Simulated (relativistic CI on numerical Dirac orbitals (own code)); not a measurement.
Computed by Dirac-Coulomb-Breit CI, orbitals from a KLI potential per configuration, model QED (radiative potential, 1s self-energy scaled to tabulated hydrogen-like ionisation energies), unscaled Slater integrals (own radial code, finite nucleus).

Configurations in the expansion (outside the closed core [Kr] 4d10): 4f14 5s2 5p6, 4f14 5s2 5p5 5d, 4f14 5s 5p6 5d, 4f14 5s2 5p5 5f, 4f14 5s2 5p5 5g, 4f14 5s 5p6 5f, 4f14 5s2 5p5 6s, 4f13 5s2 5p6 5d, 4f14 5s2 5p5 6p, 4f14 5s 5p6 5g, 4f14 5s2 5p5 6d, 4f14 5s 5p6 6s, 4f14 5s2 5p5 7s, 4f13 5s2 5p6 6s, 4f14 5s 5p6 6p, 4f14 5s2 5p5 6f, 4f14 5s2 5p5 7p, 4f14 5p6 5d2, 4f14 5p5 5d3, 4f14 5p5 5d2 5f, 4f14 5p5 5d2 5g, 4f14 5p5 5d2 6s, 4f14 5p6 5f2, 4f14 5p5 5d 5f2, 4f14 5p5 5f3, 4f14 5p5 5f2 5g, 4f14 5p5 5f2 6s. Double excitations out of closed p, d and f shells are left out; levels of such configurations are missing from the list, as are those of other unlisted configurations, and high levels can miss mixing partners. These lack a partner that the ground configuration has and come out too high: 4f13 5s2 5p6 5d, 4f14 5s2 5p5 6p, 4f14 5s2 5p5 6d, 4f14 5s2 5p5 7s, 4f13 5s2 5p6 6s.

At this charge energies of transitions that change n are usually good to better than 1 %, and those within a shell (Δn = 0) to a few per cent.

Outline of the computed level scheme of At XVIII. Lowest level of each configuration: 4f14 5s2 5p6 1S_0 at 0.000 eV; 4f14 5s2 5p5 5d 3P°_0 at 74.060 eV; 4f14 5s2 5p5 6s 3P°_2 at 159.526 eV; 4f14 5s 5p6 5d 3D_1 at 165.695 eV; 4f14 5s2 5p5 5f 3G_5 at 178.477 eV; 4f14 5s2 5p5 6p 3P_1 at 181.259 eV; 4f13 5s2 5p6 5d 3P°_2 at 195.459 eV.

Some strong electric-dipole decays among the lowest 45 levels: 4f14 5s2 5p5 5d 1P°_1 → 4f14 5s2 5p6 1S_0 (1.2e+12 s⁻¹); 4f14 5s2 5p5 5f 3D_1 → 4f14 5s2 5p5 5d 3P°_1 (4.8e+11 s⁻¹); 4f14 5s2 5p5 5f 3G_4 → 4f14 5s2 5p5 5d 3F°_3 (3.7e+11 s⁻¹); 4f14 5s2 5p5 5f 3G_5 → 4f14 5s2 5p5 5d 3F°_4 (3.6e+11 s⁻¹); 4f14 5s2 5p5 5f 3F_4 → 4f14 5s2 5p5 5d 3D°_3 (3.3e+11 s⁻¹); 4f14 5s2 5p5 6s 1P°_1 → 4f14 5s2 5p6 1S_0 (3.2e+11 s⁻¹); 4f14 5s2 5p5 5d 3D°_1 → 4f14 5s2 5p6 1S_0 (3.1e+11 s⁻¹); 4f14 5s 5p6 5d 3D_3 → 4f14 5s2 5p5 5d 1D°_2 (3.0e+11 s⁻¹).

LS names give the leading component of a level, which can be under half, so a name can repeat, a term be missing and a line seem to break the LS rules.

The run behind this needed 5.4 s on one thread of Intel Xeon Platinum 8488C (Sapphire Rapids). The host was shared with other jobs.
